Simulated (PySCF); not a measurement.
Cl$_{2}$Sr (SMILES [Cl][Sr][Cl]), singlet, at a GFN2-xTB geometry (such geometries of metal compounds can be far from the true shape) (core potentials on Sr).

The PySCF input:
```python
from pyscf import gto, scf, dft

mol = gto.M(
    atom='''
Sr    0.29122395   -0.61094818    0.12088586
Cl    1.08031446    1.07365832   -1.54654975
Cl   -1.73128564    0.29199055    1.27633429
''',
    basis='def2-tzvp',
    ecp={'Sr': 'def2-tzvp'},
    verbose=4,
)

mf = dft.RKS(mol)
mf.xc = 'wb97x_v'
mf.grids.atom_grid = (99, 590)
mf.grids.prune = None
mf.kernel()
```

Task: Predict the HOMO-LUMO gap from WB97X-V/def2-TZVP (PySCF).

Result: 9.30 eV

Task: What is the computed dipole moment (WB97X-V/def2-TZVP)?

Result: 8.83 D

Task: What HOMO energy does WB97X-V/def2-TZVP give?

Result: -10.06 eV

Task: Estimate the total energy that WB97X-V/def2-TZVP returns for this input.

Result: -951.1569 Eh
